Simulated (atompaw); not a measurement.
# Plane-wave convergence, PAW (atompaw) potential for Br (Z = 35)

* Element: Br
* Generator: atompaw 4.2.0.5
* Type: PAW
* Functional: PBE
* Relativity: scalar-relativistic
* Frozen core: [Ar]
* Valence charge: 17
* Reference configuration: 3d10 4s1 4p6
* Partial waves: 4s (bound): rc 1.36 bohr; 4s channel at -0.9 Ry: rc 1.36 bohr; 4p (bound): rc 1.36 bohr; 4p channel at 0.85 Ry: rc 1.32 bohr; 3d (bound): rc 0.76 bohr; 3d channel at -3.7 Ry: rc 0.76 bohr
* Local potential: ultrasoft scheme with l = 3 at -0.5 Ry, radius 0.96 bohr
* Core correction: smooth core density matched at 1.36 bohr
* Augmentation charge: sinc compensation charge, radius 1.22 bohr; PAW radius 1.36 bohr; waves and projectors: custom rrkj vanderbiltortho

The pseudo-atom Hamiltonian at the reference potential is diagonalised in spherical Bessel functions j_l(qr) that vanish at 20 bohr, with q² up to the cutoff. All-electron valence levels (Ry): 4s -1.5380, 4p -0.6217, 3d -5.0174.

How do the lowest levels (Ry) of each channel move with the cutoff, and are there ghosts?

```tsv
cutoff (Ry)	s #1	s #2	p #1	d #1	f #1	Σ f·Δε (mRy)
8	-1.5086	-0.0352	-0.5948	0.0693	0.1178	51057.3
25	-1.5392	-0.9318	-0.6200	-0.0245	0.1178	49939.1
50	-8.6613	-1.5380	-0.6216	-1.2979	0.1178	37194.2
100	-10.1676	-1.5381	-0.6217	-4.3802	0.1178	6370.7
180	-10.2114	-1.5381	-0.6218	-5.0126	0.1178	46.8
400	-10.2115	-1.5381	-0.6218	-5.0172	0.1178	0.0
```

Result: ghost state, extra bound levels that the all-electron valence spectrum of the same l lacks: s at -138.9 eV (a true bound ghost makes a file unfit for plane-wave use); 10 mRy is reached at 300 Ry and 1 mRy at over 300 Ry.

Timing: the atompaw run behind this needed 7.4 s of wall time on one thread (processor not recorded).
